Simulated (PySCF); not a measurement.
# How the electrostatic solvation energy scales with the dielectric constant

System: H2Cl2O2Si, singlet, geometry from GFN2-xTB. Level: M062X/6-31G (PySCF). Sums are taken with unrounded values, so a last digit can differ.

IEF-PCM at a fixed geometry gives E(solvent) - E(gas) = -11.79 kcal/mol in dimethylsulfoxide (ε = 46.826). Other solvents: 2-propanol (ε = 19.264), tetrahydrofuran (ε = 7.4257), chloroform (ε = 4.7113), n-hexane (ε = 1.8819).

Q: Estimate the other solvents by scaling with f(ε) = (ε - 1)/(2ε + 1) (Onsager, for a dipole).

A: f = 0.4842 for dimethylsulfoxide; each estimate is -11.79 × f(ε)/0.4842.
| solvent | f(ε) | estimate (kcal/mol) | IEF-PCM run (kcal/mol) |
|---|---|---|---|
| 2-propanol | 0.4621 | -11.25 | -11.19 |
| tetrahydrofuran | 0.4054 | -9.87 | -9.68 |
| chloroform | 0.3561 | -8.67 | -8.40 |
| n-hexane | 0.1851 | -4.51 | -4.20 |
The scaling leaves out higher multipoles, the cavity's shape and the solute's polarisation. Cavity and dispersion terms are in neither column.
